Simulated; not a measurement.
Ionisation ladder of lawrencium, from Lr XXIII to Lr XLIV. Each ion is in the ground configuration listed by NIST, and IE = E(next ion) - E(this ion). All-electron calculation, scalar-relativistic Kohn-Sham, r2SCAN, spin-polarised, spherical densities, finite nucleus; open shells are filled with parallel spins first (spin-orbit coupling, left out, can overturn this in heavy ions); meta-GGA in the generalised Kohn-Sham scheme; Fermi nuclear charge, rms radius 5.95 fm (estimated from 0.836 A^(1/3) + 0.57 fm). Program: a radial shooting solver on a logarithmic mesh with Libxc functionals.

species              configuration  E (hartree)  IE, Delta-SCF (eV)  IE, NIST (eV)    kind  error (eV)
Lr XXIII                  [Hg] 5f1  -37329.9230              507.49            510  theory        -2.5
Lr XXIV     [Xe] 4f14 5d10 5f1 6s1  -37311.2730              533.70            540  theory        -6.3
Lr XXV          [Xe] 4f14 5d10 5f1  -37291.6598              550.23            560  theory        -9.8
Lr XXVI             [Xe] 4f14 5d10  -37271.4391              756.71            745  theory       +11.7
Lr XXVII             [Xe] 4f14 5d9  -37243.6306              790.70            779  theory       +11.7
Lr XXVIII            [Xe] 4f14 5d8  -37214.5729              824.96            814  theory       +11.0
Lr XXIX              [Xe] 4f14 5d7  -37184.2561              859.42            852  theory        +7.4
Lr XXX               [Xe] 4f14 5d6  -37152.6730              893.79            888  theory        +5.8
Lr XXXI              [Xe] 4f14 5d5  -37119.8267              941.42            922  theory       +19.4
Lr XXXII             [Xe] 4f14 5d4  -37085.2300              977.39            985  theory        -7.6
Lr XXXIII            [Xe] 4f14 5d3  -37049.3114              1013.6           1020  theory        -6.4
Lr XXXIV             [Xe] 4f14 5d2  -37012.0615              1050.0           1061  theory       -11.0
Lr XXXV              [Xe] 4f14 5d1  -36973.4729              1086.4           1098  theory       -11.6
Lr XXXVI                 [Xe] 4f14  -36933.5486              1314.8           1280  theory       +34.8
Lr XXXVII   [Kr] 4d10 4f14 5s2 5p5  -36885.2320              1353.2           1320  theory       +33.2
Lr XXXVIII  [Kr] 4d10 4f14 5s2 5p4  -36835.5037              1390.8           1360  theory       +30.8
Lr XXXIX    [Kr] 4d10 4f14 5s2 5p3  -36784.3913              1443.9           1410  theory       +33.9
Lr XL       [Kr] 4d10 4f14 5s2 5p2  -36731.3288              1483.2           1570  theory       -86.8
Lr XLI      [Kr] 4d10 4f14 5s2 5p1  -36676.8208              1521.7           1620  theory       -98.3
Lr XLII         [Kr] 4d10 4f14 5s2  -36620.8982              1777.9           1760  theory       +17.9
Lr XLIII        [Kr] 4d10 4f14 5s1  -36555.5607              1826.3           1810  theory       +16.3
Lr XLIV             [Kr] 4d10 4f14  -36488.4446              2181.6           2010  theory      +171.6

Reference values: NIST Atomic Spectra Database (exp. = measured, semi-emp. = semi-empirical, theory = theoretical value adopted there). The ionisation energy per charge of the ion left behind rises most, in proportion, at Lr XXVI ([Xe] 4f14 5d10), from 22.009 to 29.104 eV. Open shells are spherical and high-spin; term and fine-structure splittings are not resolved. Spin-orbit splitting is averaged out at the scalar-relativistic level.

Time and hardware: 23 timed runs behind this took 0.17 to 0.27 s of wall time each (median 0.24 s), on one thread (processor not recorded).
